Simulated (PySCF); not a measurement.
GaI$_{3}$, singlet, at a GFN2-xTB geometry of the parent state (such geometries of metal compounds can be far from the true shape) (all electrons, no relativity).

Here is a job for PySCF.
```python
from pyscf import gto, scf

mol = gto.M(
    atom='''
Ga    0.000000   -0.000000    0.000000
I    -2.100283   -1.458236   -0.047564
I     0.015981    2.258510   -1.199491
I     2.084302   -0.800275    1.247055
''',
    basis='sto-3g',
    charge=0,
    spin=0,
    verbose=4,
)

mf = scf.RHF(mol)
mf.kernel()
```

What does this run give for the nuclear repulsion energy, dipole moment?


| Item | Value |
|---|---|
| nuclear repulsion energy | 2026.7038 Eh |
| dipole moment | 0.00 D |
